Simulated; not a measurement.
# Which isomer of C2H10BN gives these data?

These gas-phase data were calculated for one isomer of C2H10BN at B3LYP-D3(BJ)/def2-SVP (harmonic, unscaled wavenumbers; equilibrium rotational constants with average atomic masses):

```
rotational constants            : 11.95, 4.413, 3.726 GHz
all wavenumbers above 1500 cm⁻¹ : 3570, 3549, 3445, 3087, 3054, 3037, 2981, 2968, 2441, 2396, 1625, 1621
dipole moment                   : 4.77 D (PBE0/def2-TZVPD)
```

Candidates:

(1) `CC[BH2-][NH3+]`, a singlet
(2) `C[BH-](C)[NH3+]`, a singlet

Which structure fits?

Candidate (1). 2 modes lie between 2350 and 2900 cm⁻¹, one for each B–H bond, while (2) has 1.

The same quantities for all candidates:

```
     rotational constants (GHz)                                             wavenumbers above 1500 cm⁻¹  dipole (D)  E above the lowest, B3LYP-D3(BJ)/def2-SVP (kcal/mol)
(1)         11.95, 4.413, 3.726  3570, 3549, 3445, 3087, 3054, 3037, 2981, 2968, 2441, 2396, 1625, 1621        4.77                                                   8.6
(2)         6.937, 6.738, 3.958  3566, 3549, 3438, 3082, 3078, 3038, 3035, 2979, 2974, 2383, 1621, 1620        4.74                                                   0.0
```

Harmonic stretches to hydrogen usually lie a few per cent above observed fundamentals. Each candidate is one conformer. Programs: an electronic-structure code.

Cost: 6 timed runs behind this (inputs of 14 atoms) needed 7.8 s to 3.7 min of wall time each (median 23 s), on 2 threads of Intel Xeon Platinum 8175M (Skylake/Cascade Lake). Launch command: `dft run input.yaml --threads 2 --pin off --max-ram 4350MiB --events-out events.jsonl --progress --plain --runs-dir runs`. The hosts were shared, and the program was a development build.
